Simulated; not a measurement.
Neutral tennessine, configuration [Rn] 5f14 6d8 7s2 7p5 6f2 (a chosen configuration; the ground configuration is not known).

Calculated with a radial shooting solver on a logarithmic mesh with Libxc functionals: scalar-relativistic Kohn-Sham, revPBE, spin-polarised, spherical densities, finite nucleus; open shells are filled with parallel spins first (spin-orbit coupling, left out, can overturn this in heavy ions); Fermi nuclear charge, rms radius 6.13 fm (estimated from 0.836 A^(1/3) + 0.57 fm).

Energy parts (eV):
part                       energy
total                 -1439125.62
kinetic                1989112.59
electron-nucleus      -3908377.65
Hartree                 500378.60
exchange-correlation    -20239.17

Orbitals (lengths in bohr, moments of r in powers of bohr; r(90%) holds 90 % of the orbital's charge):
1s up: occ. 1; eigenvalue (eV) -217299.8; <r> 0.008966; <r^2> 0.0001192; r(90%) 0.0173; <r^4> 4.632e-08
1s down: occ. 1; eigenvalue (eV) -217299.8; <r> 0.008966; <r^2> 0.0001192; r(90%) 0.0173; <r^4> 4.632e-08
2s up: occ. 1; eigenvalue (eV) -45295.16; <r> 0.03774; <r^2> 0.001723; r(90%) 0.0601; <r^4> 5.445e-06
2s down: occ. 1; eigenvalue (eV) -45295.03; <r> 0.03774; <r^2> 0.001723; r(90%) 0.0601; <r^4> 5.445e-06
2p up: occ. 3; eigenvalue (eV) -32840.73; <r> 0.03921; <r^2> 0.001900; r(90%) 0.0647; <r^4> 7.366e-06
2p down: occ. 3; eigenvalue (eV) -32840.59; <r> 0.03921; <r^2> 0.001900; r(90%) 0.0647; <r^4> 7.366e-06
3s up: occ. 1; eigenvalue (eV) -12297.66; <r> 0.09922; <r^2> 0.01134; r(90%) 0.147; <r^4> 0.0001966
3s down: occ. 1; eigenvalue (eV) -12297.58; <r> 0.09922; <r^2> 0.01134; r(90%) 0.147; <r^4> 0.0001966
3p up: occ. 3; eigenvalue (eV) -8996.749; <r> 0.1105; <r^2> 0.01422; r(90%) 0.166; <r^4> 0.0003175
3p down: occ. 3; eigenvalue (eV) -8996.674; <r> 0.1105; <r^2> 0.01422; r(90%) 0.166; <r^4> 0.0003175
3d up: occ. 5; eigenvalue (eV) -7181.181; <r> 0.1026; <r^2> 0.01228; r(90%) 0.159; <r^4> 0.0002612
3d down: occ. 5; eigenvalue (eV) -7181.067; <r> 0.1026; <r^2> 0.01228; r(90%) 0.159; <r^4> 0.0002612
4s up: occ. 1; eigenvalue (eV) -3617.683; <r> 0.2115; <r^2> 0.05057; r(90%) 0.303; <r^4> 0.003645
4s down: occ. 1; eigenvalue (eV) -3617.550; <r> 0.2115; <r^2> 0.05058; r(90%) 0.303; <r^4> 0.003645
4p up: occ. 3; eigenvalue (eV) -2552.047; <r> 0.2416; <r^2> 0.06627; r(90%) 0.348; <r^4> 0.006331
4p down: occ. 3; eigenvalue (eV) -2551.934; <r> 0.2416; <r^2> 0.06627; r(90%) 0.348; <r^4> 0.006330
4d up: occ. 5; eigenvalue (eV) -1862.870; <r> 0.2499; <r^2> 0.07171; r(90%) 0.367; <r^4> 0.007741
4d down: occ. 5; eigenvalue (eV) -1862.736; <r> 0.2499; <r^2> 0.07171; r(90%) 0.367; <r^4> 0.007740
4f up: occ. 7; eigenvalue (eV) -1247.755; <r> 0.2361; <r^2> 0.06407; r(90%) 0.358; <r^4> 0.006833
4f down: occ. 7; eigenvalue (eV) -1247.624; <r> 0.2361; <r^2> 0.06406; r(90%) 0.358; <r^4> 0.006832
5s up: occ. 1; eigenvalue (eV) -1003.986; <r> 0.4142; <r^2> 0.1918; r(90%) 0.582; <r^4> 0.05083
5s down: occ. 1; eigenvalue (eV) -1003.695; <r> 0.4142; <r^2> 0.1918; r(90%) 0.582; <r^4> 0.05084
5p up: occ. 3; eigenvalue (eV) -645.1762; <r> 0.4852; <r^2> 0.2641; r(90%) 0.685; <r^4> 0.09747
5p down: occ. 3; eigenvalue (eV) -644.9239; <r> 0.4853; <r^2> 0.2641; r(90%) 0.685; <r^4> 0.09745
5d up: occ. 5; eigenvalue (eV) -389.5091; <r> 0.5438; <r^2> 0.3344; r(90%) 0.780; <r^4> 0.1618
5d down: occ. 5; eigenvalue (eV) -389.2613; <r> 0.5437; <r^2> 0.3342; r(90%) 0.780; <r^4> 0.1615
6s up: occ. 1; eigenvalue (eV) -224.6062; <r> 0.8202; <r^2> 0.7479; r(90%) 1.15; <r^4> 0.7713
6s down: occ. 1; eigenvalue (eV) -223.8125; <r> 0.8187; <r^2> 0.7451; r(90%) 1.14; <r^4> 0.7654
5f up: occ. 7; eigenvalue (eV) -158.9182; <r> 0.6244; <r^2> 0.4494; r(90%) 0.929; <r^4> 0.3215
5f down: occ. 7; eigenvalue (eV) -158.5506; <r> 0.6235; <r^2> 0.4479; r(90%) 0.927; <r^4> 0.3188
6p up: occ. 3; eigenvalue (eV) -120.9856; <r> 1.017; <r^2> 1.152; r(90%) 1.43; <r^4> 1.866
6p down: occ. 3; eigenvalue (eV) -119.5853; <r> 1.015; <r^2> 1.148; r(90%) 1.43; <r^4> 1.853
6d up: occ. 5; eigenvalue (eV) -47.3814; <r> 1.307; <r^2> 1.925; r(90%) 1.89; <r^4> 5.559
6d down: occ. 3; eigenvalue (eV) -45.6731; <r> 1.307; <r^2> 1.926; r(90%) 1.89; <r^4> 5.586
7s up: occ. 1; eigenvalue (eV) -37.7052; <r> 1.778; <r^2> 3.519; r(90%) 2.51; <r^4> 17.58
7s down: occ. 1; eigenvalue (eV) -36.1712; <r> 1.784; <r^2> 3.542; r(90%) 2.52; <r^4> 17.86
7p up: occ. 3; eigenvalue (eV) -15.6404; <r> 2.455; <r^2> 6.746; r(90%) 3.52; <r^4> 67.15
7p down: occ. 2; eigenvalue (eV) -14.4144; <r> 2.480; <r^2> 6.898; r(90%) 3.57; <r^4> 71.06
6f up: occ. 2; eigenvalue (eV) -0.4720; <r> 8.216; <r^2> 91.84; r(90%) 14.7; <r^4> 19460

The highest occupied level is 6f up at -0.472 eV. The electron density at the nucleus is 6.524e+07 e/bohr^3 (large components only). Spin moment in Bohr magnetons: 5. The density falls to 0.001 e/bohr^3 at r = 4.65 bohr. The spin density at the nucleus is -100.5 e/bohr^3 (1s -5.1, 2s -17.1, 3s 9.4, 4s 12.7, 5s -1.9, 6s -167.4, 7s 68.9). Summed over all electrons, <r^2> = 262.5 bohr^2, which gives a Langevin (diamagnetic) susceptibility term of -208 x 10^-6 cm^3/mol.

Timing: the calculation behind this took 0.66 s on one thread (processor not recorded).
